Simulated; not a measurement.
Program: an electronic-structure code. Geometries: PBE0-D4/def2-TZVP. ΔE: electronic, gas phase. CCSD(T)/CBS adds triple-zeta CCSD(T) − MP2 to the extrapolated MP2 energy (def2 sets, frozen cores). This one scheme is used for every species. Each species was taken in one conformer, which may not be the lowest.

Reaction (ligand exchange at the Si–C bond): `B[SiH](C)[SiH3]` + `O[SiH3]` → `B[SiH]([SiH3])O[SiH3]` + CH₄

```
                species  MP2/def2-QZVPP energy (Eh)
      `B[SiH](C)[SiH3]`                  -646.26143
              `O[SiH3]`                  -366.62980
`B[SiH]([SiH3])O[SiH3]`                  -972.50497
                    CH₄                   -40.42633
```

Question: Work out ΔE.

Answer: ΔE = (-972.50497) + (-40.42633) − (-646.26143) − (-366.62980) = -0.04007 Eh = -105.2 kJ/mol. CCSD(T)/CBS gives -105.1 kJ/mol.

Largest T1 diagnostic among the species: 0.013.

The D4 term adds −4.5 kJ/mol with B3LYP and −2.8 kJ/mol with PBE0; it sums over pairs of atoms, weighted by their polarisabilities, and B3LYP, whose exchange is more repulsive, gets the larger term. In def2-TZVPP, CCSD(T) changes the Hartree–Fock value by +20.0 kJ/mol (the triples alone add +2.6 kJ/mol) and MP2 changes it by +20.1 kJ/mol.

B3LYP here is the variant with VWN-RPA as its local correlation; programs differ in this.

Wall times of runs on species here (5 to 14 atoms): PBE0-D4/def2-TZVPP single point (4 runs), 0.25 to 5.5 s each; CCSD(T)/def2-TZVPP single point (4 runs), 0.55 s to 11 min each. They ran on 2 to 4 threads of Arm Neoverse V1 or Intel Xeon Platinum 8375C (where recorded). Some hosts were shared, so the times are rough. The program was a development build.
